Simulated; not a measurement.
All-electron atom: the actinium ion Ac72+ in [Ne] 3s2 3p5 (the NIST ground configuration).

Method: non-relativistic Kohn-Sham, LB94 model potential, spin-polarised, spherical densities, point nucleus; open shells are filled with parallel spins first (spin-orbit coupling, left out, can overturn this in heavy ions); relativity is left out, which matters for an element this heavy; computed with a radial shooting solver on a logarithmic mesh with Libxc functionals.

Energy parts (eV):
kinetic: 476350.12
electron-nucleus: -989928.55
Hartree: 42651.08
(The LB94 potential has no energy functional, so no total or exchange-correlation energy is given.)

Orbitals (lengths in bohr, moments of r in powers of bohr; <r^-3> diverges for s and p1/2):
orbital  occ.  eigenvalue (eV)  <r^-3>
1s up       1        -100081.5       -
1s down     1        -100081.5       -
2s up       1        -22094.58       -
2s down     1        -22093.68       -
2p up       3        -21620.58   25910
2p down     3        -21617.40   25900
3s up       1        -9092.056       -
3s down     1        -9083.625       -
3p up       3        -8903.682    6834
3p down     2        -8896.336    6848

The highest occupied level is 3p down at -8896.3 eV. The electron density at the nucleus is 5.078e+05 e/bohr^3. Spin moment in Bohr magnetons: 1. Summed over all electrons, <r^2> = 0.2400 bohr^2, which gives a Langevin (diamagnetic) susceptibility term of -0.19 x 10^-6 cm^3/mol. For comparison, the ionisation energy in NIST's Atomic Spectra Database is 9120 eV (theoretical). In exact Kohn-Sham theory the highest level is minus the ionisation energy, but local and semilocal functionals leave it too shallow, through self-interaction and a potential that decays too fast; potentials with the right tail come closer. The density falls to 0.001 e/bohr^3 at r = 0.50 bohr. The spin density at the nucleus is 1.06 e/bohr^3 (1s -8.96, 2s 15.47, 3s -5.44).

The run behind this needed 0.09 s (wall time) on one thread (processor not recorded).
